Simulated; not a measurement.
Q: Charge is removed step by step from the 4s1/2 level of U28+, starting from [Kr] 4d10 4f14 5s2 5p2. Level of theory: Dirac Kohn-Sham, BLYP, spin-unpolarised, spherical densities, point nucleus; open shells fill j = l - 1/2 first (a radial shooting solver on a logarithmic mesh with Libxc functionals). At the starting occupation the eigenvalue is -2114.3 eV. Estimate the energy to remove one whole electron from this level, the eigenvalue at the end, and how far E(n) bends from a straight line.

A: Delta-SCF 2146.1 eV; final eigenvalue -2178.0 eV; the deviation from the straight line is -7.969 eV at 0.5 electron removed, the largest on the grid computed. Slater's transition state (half an electron removed) gives 2146.1 eV. Integrating minus the eigenvalue over the occupation (Janak's theorem) gives 2146.1 eV. The mean slope of the eigenvalue, de/dn, is 63.7 eV per electron.

Time and hardware: 5 timed runs behind this took 0.16 s of wall time each, on one thread (processor not recorded).
